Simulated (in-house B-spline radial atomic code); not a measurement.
## Response and correlation of Lr²⁵⁺

Closed shell [Xe] 4f14 5d10. Computed with a B-spline radial code for spherical atoms: Dirac-Hartree-Fock, relativistic RPA (time-dependent Dirac-Hartree-Fock) for the response and second-order many-body perturbation theory for correlation, no-pair Dirac-Coulomb Hamiltonian, finite nucleus.

| multipole (bohr³, bohr⁵, bohr⁷) | uncoupled | coupled RPA |
| --- | --- | --- |
| dipole | 0.27944 | ? |
| quadrupole | 0.092801 | 0.095423 |
| octupole | 0.058954 | 0.063625 |

Question: What is the coupled dipole polarisability?

Answer: 0.22703 atomic units, -19 % against the uncoupled value.

Question: Which subshells carry the dipole polarisability?

Answer: 5d5/2 57.7 %, 5d3/2 35.4 %, 5p3/2 3.6 %.

Question: What does the dipole shielding factor come to?

Answer: The dipole shielding factor is 0.759, against the exact N/Z = 78/103 = 0.757 of the non-relativistic theorem.

Dipole polarisability at imaginary frequency:

| u (Eh) | α(iu) (bohr³) |
| --- | --- |
| 0 | 0.227 |
| 2.65 | 0.2055 |
| 6.63 | 0.1403 |
| 13.3 | 0.07167 |
| 19.9 | 0.04361 |
| 26.5 | 0.03006 |
| 39.8 | 0.01741 |
| 53 | 0.01164 |
| 66.3 | 0.008369 |
| 92.8 | 0.004969 |
| 133 | 0.002753 |
| 199 | 0.001377 |
| 265 | 0.0008277 |
| 398 | 0.0003938 |
| 663 | 0.0001506 |
| 1330 | 3.907e-05 |

Question: What dispersion coefficients follow for two such ions (the dispersion part alone)?

Answer: C6 = (3/π)∫α(iu)²du = 0.3455 hartree·bohr⁶ and C8 = 0.8186 hartree·bohr⁸.

Lowest J = 1 odd-parity excitations:

```csv
energy (eV),oscillator strength,leading channel,weight
157.38,0.00102,5d5/2 → f5/2,0.897
172.32,0.509,5d5/2 → f7/2,0.533
206.48,7.68,5d3/2 → f5/2,0.634
224.46,2.29,5d3/2 → p1/2,0.966
248.62,1.44,5d5/2 → p3/2,0.987
269.72,0.116,5d3/2 → p3/2,0.99
330.49,1.07,5p3/2 → s1/2,0.993
386.6,5.47e-05,5d5/2 → f5/2,0.909
```

Second-order correlation energy by the highest angular momentum of the excited pair (hartree): s -0.04816, p -0.3266, d -0.7787, f -1.715, g -1.639, h -0.5941, i -0.2757, k -0.1392.

Question: What is the second-order correlation energy at the partial-wave limit?

Answer: The listed waves sum to -5.5162 hartree; extrapolating the increments as (l + 1/2)⁻⁴ gives -5.8007 hartree, -2.02 eV per electron.

Cost: the calculation behind this took 27 s of wall time on one thread (processor not recorded).
